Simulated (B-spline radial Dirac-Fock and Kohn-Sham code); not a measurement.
# X-ray lines that fill the M5 vacancy in Es³⁺

System: the Es³⁺ ion in the configuration [Rn] 5f10, inside a Watson sphere of charge -3 and radius 1.6 Å (a model of the Madelung potential; inside it an electron's potential energy is raised by 27.0 eV).

These are calculated numbers from an atomic code on a B-spline grid; the model is independent-particle radiative and Coulomb Auger rates from relativistic LDA hole-state orbitals, with Dirac-Fock energies.

```csv
line,multipole,energy (eV),width (meV),share (%)
M5-N3,E1,3030.8,6.88,2.52
M5-N6,E1,3806.6,11.9,4.35
M5-N7,E1,3823.4,232,85.3
M5-O3,E1,4102.8,1.69,0.620
M5-P3,E1,4354.4,0.275,0.101
M5-O6,E1,4368.7,0.949,0.348
M5-O7,E1,4370.7,18.4,6.76
```

The listed lines hold 100.0 % of the radiative rate. The radiative width is 0.273 eV in the length form and 0.273 eV in the velocity form; the two differ because the transition energies are not eigenvalue differences of the potential that gave the orbitals.
